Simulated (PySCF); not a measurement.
Ranking problems on computed properties.

All species are isolated and taken at one optimised geometry, non-relativistic unless stated; the electronic structure was computed with PySCF and density fitting.

Dipoles, sizes and rotational constants follow the conformer. The torsions of the flexible species, by atom-mapped SMILES:
- `[CH2:1]=[CH:2][C@H:3]([F:4])[C:5](=[CH2:6])[Cl:7]`: C1–C2–C3–F4 3°, C2–C3–C5–C6 106°
- `[O:1]=[C:2]([OH:3])[c:4]1[cH:5][cH:6][cH:7][cH:8][c:9]1[C:10]([F:11])([F:12])[F:13]`: O1–C2–C4–C5 37°, C8–C9–C10–F11 -138°, H–O3–C2–O1 3°
- `[CH:1]#[C:2][Si@@H:3]([O:4][SiH3:5])[Si@@H:6]([CH3:7])[PH2:8]`: C2–Si3–O4–Si5 52°, C2–Si3–Si6–C7 -104°, H–P8–Si6–Si3 51°, H–P8–Si6–Si3 143°
- `[CH3:1][S:2][c:3]1[n:4][n:5][n:6]([CH3:7])[c:8]1[CH3:9]`: C1–S2–C3–N4 0°
- `[CH:1]#[C:2][C@@H:3]([CH2:4][CH3:5])[Si@@H:6]([Cl:7])[C:8](=[CH2:9])[CH3:10]`: C2–C3–C4–C5 -65°, C2–C3–Si6–Cl7 171°, C3–Si6–C8–C9 -110°
- `[CH3:1][S:2][c:3]1[n:4][n:5][c:6]([CH3:7])[n:8]1[CH3:9]`: C1–S2–C3–N4 -1°
- `[CH3:1][CH2:2][CH2:3][N:4]([SiH3:5])[NH:6][CH3:7]`: C1–C2–C3–N4 -173°, C2–C3–N4–Si5 81°, C3–N4–N6–C7 107°
- `[CH2:1]=[CH:2][P@:3]([CH3:4])(=[O:5])[C:6]([F:7])=[C:8]([F:9])[F:10]`: C1–C2–P3–C4 132°, C2–P3–C6–F7 -119°

Question: Rank by static isotropic polarisability, highest first (CAM-B3LYP/def2-SVPD at GFN2-xTB geometries).
A. `C[SiH2]C#CCCl`
B. `C=C[C@H](F)C(=C)Cl`
C. `C1(F)=COC(=C[C@@H]1F)F`
D. `[SiH3]c1nncc(Cl)n1`

Answer: D (94.7 au), A (90.1 au), B (74.4 au), C (60.8 au).

Q: Give the two extremes of that set as polarisability volumes in Å³.

A: `FC1=C[C@H](F)C(F)=CO1`: 9.01 Å³; `[SiH3]c1nncc(Cl)n1`: 14.03 Å³.

Question: Rank by dipole moment, lowest first (PBE0/pcSseg-1 at GFN2-xTB geometries).
A. `C#C[Si@@H](O[SiH3])[Si@@H](C)P`
B. `CCCN([SiH3])NC`
C. `C#C[C@@H](CC)[Si@@H](Cl)C(=C)C`
D. `O=C(O)c1ccccc1C(F)(F)F`
E. `CSc1nnc(C)n1C`
F. `CSc1nnn(C)c1C`

Answer: A (0.36 D), B (0.63 D), C (1.56 D), D (2.68 D), F (3.64 D), E (4.41 D).

Q: By how much do the two ends of that ranking differ?

A: By 4.05 D, between `CSc1nnc(C)n1C` and `C#C[Si@@H](O[SiH3])[Si@@H](C)P`.

Question: Rank by lowest singlet excitation, highest first (TDDFT CAM-B3LYP/def2-SVPD at GFN2-xTB geometries).
A. `C=C[C@H](F)C(=C)Cl`
B. `FC1=C[C@H](F)C(F)=CO1`
C. `[SiH3]c1nncc(Cl)n1`
D. `C[SiH2]C#CCCl`

Answer: A (6.66 eV), B (6.35 eV), D (5.57 eV), C (3.23 eV).

Question: Rank by HOMO energy, highest first (PBE0/pcSseg-1 at GFN2-xTB geometries).
A. `O=C(O)c1ccccc1C(F)(F)F`
B. `C#C[C@@H](CC)[Si@@H](Cl)C(=C)C`
C. `N(C)N(CCC)[SiH3]`
D. `C=C[P@](C)(=O)C(F)=C(F)F`
E. `CSC1=C(C)N(C)N=N1`
F. `CSc1nnc(C)n1C`

Answer: E (-5.89 eV), F (-6.21 eV), C (-6.34 eV), B (-7.36 eV), D (-7.64 eV), A (-8.04 eV).

Q: Give the two extremes of that set in hartree.

A: `O=C(O)c1ccccc1C(F)(F)F`: -0.296 Eh; `CSc1nnn(C)c1C`: -0.216 Eh.

Question: Rank by electronic spatial extent ⟨r²⟩ about the centre of nuclear charge, highest first (CAM-B3LYP/def2-SVPD at GFN2-xTB geometries).
A. `C=C[C@H](F)C(=C)Cl`
B. `[SiH3]c1nncc(Cl)n1`
C. `FC1=C[C@H](F)C(F)=CO1`
D. `C[SiH2]C#CCCl`

Answer: D (1561 bohr²), B (1507 bohr²), C (1077 bohr²), A (982 bohr²).

Q: By how much do the two ends of that ranking differ?

A: By 579 bohr², between `C[SiH2]C#CCCl` and `C=C[C@H](F)C(=C)Cl`.

Question: Rank by smallest rotational constant, highest first (GFN2-xTB).
A. `CSc1c(n(C)nn1)C`
B. `ClC(=C)[C@H](C=C)F`
C. `C[SiH2]C#CCCl`
D. `C[Si@H]([Si@@H](C#C)O[SiH3])P`
E. `C#C[C@@H](CC)[Si@@H](Cl)C(=C)C`
F. `CCCN([SiH3])NC`
G. `FC1=C[C@H](F)C(F)=CO1`

Answer: B (1.205 GHz), F (1.046 GHz), G (0.972 GHz), A (0.744 GHz), C (0.688 GHz), E (0.576 GHz), D (0.481 GHz).

Q: Give the two extremes of that set in cm⁻¹.

A: `C#C[Si@@H](O[SiH3])[Si@@H](C)P`: 0.0160 cm⁻¹; `C=C[C@H](F)C(=C)Cl`: 0.0402 cm⁻¹.

Wall time of the runs: PBE0/pcSseg-1 NMR shielding (7 runs, 16 to 23 atoms), 27 s to 2.2 min each; TDDFT CAM-B3LYP/def2-SVPD (4 runs, 12 to 13 atoms), 42 s to 1.9 min each. They ran on one thread of various AMD EPYC, Arm Neoverse and Intel Xeon processors (where recorded). Each time covers all that its run computed. Some hosts were shared with other jobs, which can slow a run.
